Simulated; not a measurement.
Reactions of H6O2SiSn, SMILES `O[SiH2][SnH2][OH]`.

Gas-phase electronic energies from the program, PBE0-D4/def2-TZVP geometries. CBS: MP2 limit from def2 TZ/QZ plus the TZ coupled-cluster correction, frozen cores. This one scheme is used for every species. DFT in def2-TZVPP. Elements past krypton have def2 core potentials. For Ga, Sn outer-core shells are correlated without core-valence functions, which leaves a few kJ/mol of doubt a bond. Scalar relativity is left out up to krypton. One conformer a species, not always the lowest. Close contacts that the SMILES don't draw, and that count in the energies: Ga···S 2.62 Å in `S[CH2][GaH2]`; Ga···O 2.24 Å in `O[SiH2][CH2][GaH2]`.

```
                                                                           reaction  CCSD(T)/CBS(def2) (kJ/mol)
  `O[SiH2][SnH2][OH]` + `N[SiH2][SnH3]` → `[NH2][SnH2][OH]` + `O[SiH2][SiH2][SnH3]`                          47
`O[SiH2][SnH2][OH]` + `F[Si](Cl)(Cl)Cl` → `O[SiH2][Si](F)(Cl)Cl` + `[OH][SnH2][Cl]`                          15
         `O[SiH2][SnH2][OH]` + `C#CN[SiH3]` → `[OH][SnH2][NH][SiH3]` + `C#C[SiH2]O`                           ?
                           `O[SiH2][SnH2][OH]` + HCl → `[OH][SnH2][Cl]` + `O[SiH3]`                           ?
            `O[SiH2][SnH2][OH]` + `N[SiH](O)F` → `O[SiH2]N[SiH](O)F` + `[OH][SnH3]`                         -59
     `O[SiH2][SnH2][OH]` + `S[CH2][GaH2]` → `O[SiH2][CH2][GaH2]` + `[OH][SnH2][SH]`                        -142
```

(1) Fill in the missing values. (Best estimate.)

Largest T1 diagnostic: 0.014, for `[OH][SnH3]`.

Answers

(1) The program gave: `O[SiH2][SnH2][OH]` + `C#CN[SiH3]` → `[OH][SnH2][NH][SiH3]` + `C#C[SiH2]O`: -106.6 kJ/mol; `O[SiH2][SnH2][OH]` + HCl → `[OH][SnH2][Cl]` + `O[SiH3]`: -85.2 kJ/mol.

Wall times of runs on species here (2 to 12 atoms): PBE0-D4/def2-TZVPP single point (18 runs), 0.2 to 14 s each on 2 to 4 threads, plus one NVIDIA H100 GPU for one of the runs; PBE0-D4/def2-TZVP vibrational analysis (16 runs), 1.5 s to 3.4 min each on 2 to 4 threads, plus one NVIDIA H100 GPU for one of the runs. They ran on various AMD EPYC, Arm Neoverse and Intel Xeon processors (where recorded). Some hosts and some GPUs were shared with other jobs. The program was a development build.
